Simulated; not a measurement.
Reactions of CH₉N₃Si, SMILES `NC[SiH](N)N`.

Calculated with an electronic-structure code (gas phase, PBE0-D4/def2-TZVP geometries, no zero-point term in ΔE). CCSD(T)/CBS is the MP2 limit (def2-TZVPP, def2-QZVPP) plus CCSD(T) − MP2 in def2-TZVPP, frozen cores. This one scheme is used for every species. DFT in def2-TZVPP. Triplets are unrestricted, without spin–orbit coupling. Each species was taken in one conformer, which may not be the lowest.

| reaction | MP2/CBS(def2) (eV) | PBE0-D4 (eV) | ωB97X-V (eV) | PBE-D4 (eV) |
| --- | --- | --- | --- | --- |
| `NC[SiH](N)N` + `N=CO` → `N=COCN` + `N[SiH2]N` | 0.71 | 0.68 | 0.61 | 0.67 |
| `NC[SiH](N)N` + H–F → `NC[SiH](N)F` + NH₃ | -1.04 | -1.04 | -1.12 | -1.03 |
| `NC[SiH](N)N` + H₂O → `NC[SiH](N)O` + NH₃ | -0.56 | -0.55 | -0.60 | -0.54 |
| `NC[SiH](N)N` → `[CH2]` (triplet) + `N[SiH](N)N` | 3.30 | 3.28 | 3.38 | 3.42 |
| `NC[SiH](N)N` + `C#CN` → `C#CNCN` + `N[SiH2]N` | 0.34 | 0.34 | 0.30 | 0.34 |
| `NC[SiH](N)N` → `NCN` + `N[SiH]` | 2.95 | 2.74 | 2.76 | 2.58 |
| `NC[SiH](N)N` → CH₃NH₂ + `N[Si]N` | 1.26 | 1.19 | 1.21 | 1.06 |
| `NC[SiH](N)N` + H₂ → `N[SiH2]N` + CH₃NH₂ | -0.26 | -0.30 | -0.33 | -0.24 |
| `NC[SiH](N)N` + H₂O → `N[SiH](N)O` + CH₃NH₂ | -1.33 | -1.27 | -1.35 | -1.21 |
| `NC[SiH](N)N` → `NC(N)(N)[SiH3]` | 2.46 | 2.25 | 2.28 | 2.15 |

Give the CCSD(T)/CBS values in the same order. (Estimate.)

The calculation gave: 0.68, -1.06, -0.56, 3.22, 0.34, 2.73, 1.13, -0.31, -1.32, 2.36 eV.

Largest T1 diagnostic: 0.015, for `N[SiH]`.

Wall-clock times of runs on species here (2 to 14 atoms): PBE-D4/def2-TZVPP single point (20 runs), 0.1 to 3.4 s each; wB97X-V/def2-TZVPP single point (20 runs), 0.15 to 10 s each; PBE0-D4/def2-TZVP relaxation (20 runs), 0.15 to 60 s each; PBE0-D4/def2-TZVP vibrational analysis (16 runs), 0.15 s to 3.5 min each. They ran on 2 to 4 threads of various AMD EPYC, Arm Neoverse and Intel Xeon processors (where recorded). Some hosts were shared with other jobs. The program was a development build.
